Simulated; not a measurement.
Results of a calculation; reference values are marked as such.
Ge6+, configuration [Ar] 3d(3/2: 4, 5/2: 3) 4p(1/2: 1, 3/2: 0) (not the ground configuration). Level of theory: Dirac Kohn-Sham, PBE, spin-unpolarised, spherical densities, finite nucleus; Fermi nuclear charge, rms radius 4.0742 fm (a radial shooting solver on a logarithmic mesh with Libxc functionals).

Normalised radial functions P(r) = r R(r) (large component), r in bohr:

r,3d3/2,4p1/2,4p3/2
0.004413,0.0001,0.0040,0.0029
0.005016,0.0001,0.0050,0.0038
0.005701,0.0001,0.0062,0.0048
0.006479,0.0002,0.0077,0.0061
0.007364,0.0002,0.0096,0.0078
0.00837,0.0003,0.0119,0.0099
0.009589,0.0005,0.0150,0.0127
0.0109,0.0006,0.0186,0.0160
0.01239,0.0009,0.0231,0.0202
0.01408,0.0013,0.0286,0.0253
0.016,0.0019,0.0353,0.0316
0.01819,0.0027,0.0435,0.0394
0.02067,0.0038,0.0534,0.0488
0.02349,0.0053,0.0652,0.0602
0.0267,0.0075,0.0792,0.0737
0.03059,0.0108,0.0966,0.0907
0.03477,0.0151,0.1157,0.1093
0.03951,0.0211,0.1372,0.1306
0.04491,0.0293,0.1611,0.1543
0.05104,0.0403,0.1869,0.1800
0.05801,0.0551,0.2137,0.2071
0.06593,0.0748,0.2402,0.2342
0.07494,0.1006,0.2648,0.2597
0.08517,0.1341,0.2850,0.2812
0.09758,0.1797,0.2983,0.2963
0.1109,0.2338,0.2995,0.2998
0.126,0.3001,0.2861,0.2890
0.1433,0.3796,0.2547,0.2605
0.1628,0.4724,0.2026,0.2114
0.1851,0.5776,0.1289,0.1405
0.2103,0.6927,0.0351,0.0488
0.239,0.8135,-0.0745,-0.0594
0.2717,0.9340,-0.1918,-0.1766
0.3113,1.0533,-0.3121,-0.2985
0.3538,1.1482,-0.4066,-0.3962
0.4021,1.2171,-0.4675,-0.4619
0.457,1.2515,-0.4807,-0.4812
0.5194,1.2456,-0.4364,-0.4437
0.5903,1.1978,-0.3311,-0.3451
0.6709,1.1107,-0.1692,-0.1890
0.7625,0.9906,0.0364,0.0128
0.8667,0.8473,0.2655,0.2404
0.9929,0.6825,0.5058,0.4822
1.128,0.5284,0.6999,0.6805
1.283,0.3864,0.8370,0.8239
1.458,0.2649,0.8990,0.8931
1.657,0.1686,0.8795,0.8806
1.883,0.0985,0.7864,0.7931
2.14,0.0522,0.6416,0.6515
2.432,0.0248,0.4753,0.4860
2.765,0.0103,0.3169,0.3263
3.167,0.0035,0.1809,0.1877
3.6,0.0010,0.0930,0.0973
4.091,0.0003,0.0412,0.0435
4.65,0.0001,0.0155,0.0165
5.285,0.0000,0.0048,0.0052

3d3/2: eigenvalue -146.30 eV, 0 radial nodes, <r> = 0.633 bohr, 90 % of the charge inside 1.03 bohr. 4p1/2: eigenvalue -76.330 eV, 2 radial nodes at r = 0.219, 0.746 bohr, <r> = 1.64 bohr, 90 % of the charge inside 2.38 bohr. 4p3/2 (empty): eigenvalue -75.556 eV, 2 radial nodes at r = 0.223, 0.757 bohr, <r> = 1.66 bohr, 90 % of the charge inside 2.40 bohr.

Run time: the calculation behind this took 0.12 s (wall time) on one thread (processor not recorded).
